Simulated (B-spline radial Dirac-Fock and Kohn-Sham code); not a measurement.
# Compton profile of Bk⁴⁵⁺

System: Bk⁴⁵⁺, 1s2 2s2 2p6 3s2 3p6 3d10 4s2 4p6 4d10 4f6.

These are calculated numbers from a B-spline atomic structure program; the model is the impulse approximation on relativistic Hartree-Fock (Dirac-Fock) wave functions, averaged over the configuration. pz is in atomic units of momentum; subshell profiles are per electron, for a selection of subshells; open shells are spread over both j values by their weights.

| pz | J total | J 3d3/2 | J 3d5/2 | J 4d3/2 | J 4f7/2 |
| --- | --- | --- | --- | --- | --- |
| 0 | 2.006 | 0.0225 | 0.0234 | 0.0495 | 0.0381 |
| 0.78 | 1.999 | 0.0225 | 0.0234 | 0.0495 | 0.0381 |
| 1.1 | 1.991 | 0.0225 | 0.0234 | 0.0495 | 0.0381 |
| 1.5 | 1.978 | 0.0225 | 0.0234 | 0.0495 | 0.0381 |
| 2.2 | 1.944 | 0.0225 | 0.0234 | 0.0495 | 0.0381 |
| 3.1 | 1.880 | 0.0225 | 0.0234 | 0.0492 | 0.0381 |
| 4.3 | 1.757 | 0.0225 | 0.0233 | 0.0479 | 0.0380 |
| 6.1 | 1.506 | 0.0224 | 0.0232 | 0.0419 | 0.0369 |
| 8.6 | 1.118 | 0.0220 | 0.0227 | 0.0266 | 0.0318 |
| 12 | 0.7221 | 0.0202 | 0.0207 | 0.00897 | 0.0200 |
| 17 | 0.4216 | 0.0153 | 0.0151 | 0.00259 | 0.00705 |
| 24 | 0.2220 | 0.00787 | 0.00741 | 0.00225 | 0.00132 |
| 34 | 0.1006 | 0.00237 | 0.00206 | 0.000911 | 0.000130 |
| 47 | 0.04332 | 0.000472 | 0.000371 | 0.000193 | 9.40e-06 |
| 67 | 0.01637 | 5.21e-05 | 3.53e-05 | 2.12e-05 | < 1e-6 |

J(0) = 2.006. The 4d5/2 subshell gives the largest part, 15 %.

Mean momentum ⟨p⟩ by subshell (a.u.): 1s1/2 124, 2s1/2 43.9, 2p1/2 56.7, 2p3/2 44.0, 3s1/2 21.7, 3p1/2 25.7, 3p3/2 22.0, 3d3/2 26.4, 3d5/2 25.3, 4s1/2 12.3, 4p1/2 13.8, 4p3/2 12.4, 4d3/2 14.1, 4d5/2 13.6, 4f5/2 15.3, 4f7/2 15.1.
